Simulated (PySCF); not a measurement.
Species: C4H6BrNO.
Cartesian coordinates in Å at the GFN2-xTB level; atoms count from 1:
```
atom  x, y, z in Å
C1    -2.555    0.525   -0.356
C2    -1.496   -0.173    0.025
Br3   -1.731   -1.852    0.906
C4    -0.102    0.323   -0.221
O5     0.061    1.389   -0.783
N6     0.902   -0.462    0.204
C7     2.285   -0.096    0.035
H8    -3.566    0.192   -0.196
H9    -2.403    1.470   -0.851
H10    0.704   -1.333    0.674
H11    2.813   -0.857   -0.541
H12    2.312    0.851   -0.503
H13    2.772    0.023    1.004
```

The closed-shell SCF was solved with PySCF and density fitting under several settings on one GFN2-xTB geometry (grid level 2 and gas phase unless stated).

| settings | basis functions | SCF cycles | E (Eh) | HOMO (eV) | LUMO (eV) | dipole (D) |
| --- | --- | --- | --- | --- | --- | --- |
| PBE0/pcSseg-1 | 173 | 13 | -2859.2302 | -7.53 | -1.31 | 2.14 |
| PBE0/def2-SVPD | 212 | 13 | -2859.0377 | -7.60 | -1.44 | 2.13 |
| wB97X/pcseg-1 | 141 | 13 | -2859.7660 | -9.89 | 0.86 | 2.13 |

**Question.** Estimate the rows for these settings: (1) HCTH407/STO-3G; (2) PBE0/pcSseg-1, fitting basis def2-universal-jkfit.

**Answer.** 
```json
{"settings": "HCTH407/STO-3G", "basis functions": "54", "SCF cycles": "15", "E (Eh)": "-2829.8349", "HOMO (eV)": "-2.68", "LUMO (eV)": "0.71", "dipole (D)": "1.71"}
{"settings": "PBE0/pcSseg-1, fitting basis def2-universal-jkfit", "basis functions": "173", "SCF cycles": "12", "E (Eh)": "-2859.2302", "HOMO (eV)": "-7.53", "LUMO (eV)": "-1.31", "dipole (D)": "2.14"}
```

**Question.** Over all rows, what range does the HOMO–LUMO gap span?

**Answer.** From 3.39 eV (HCTH407/STO-3G) to 10.75 eV (wB97X/pcseg-1). The functional of the narrowest has no exact exchange, that of the widest range-separated exact exchange.

**Question.** Compare two rows with the functional PBE0: PBE0/pcSseg-1, fitting basis def2-universal-jkfit and PBE0/def2-SVPD. Which energy is lower, and by how much?

**Answer.** PBE0/pcSseg-1, fitting basis def2-universal-jkfit (173 functions) lies 0.1925 Eh or 121 kcal/mol below PBE0/def2-SVPD (212 functions). The smaller set gives the lower energy; the two sets aren't nested, so the variational bound doesn't order them by size.

Cycle counts include a coarse-grid stage where the run had one.

One conformer stands for the species.

Wall time of the runs with 13 atoms in the input: HCTH407/STO-3G indirect spin-spin coupling, 22 s; wB97X/pcseg-1 NMR shielding, 54 s; PBE0/pcSseg-1 NMR shielding (2 runs), 49 to 78 s each; TDDFT PBE0/def2-SVPD, 96 s. They ran on one thread (processor not recorded). This isn't a like-for-like benchmark.
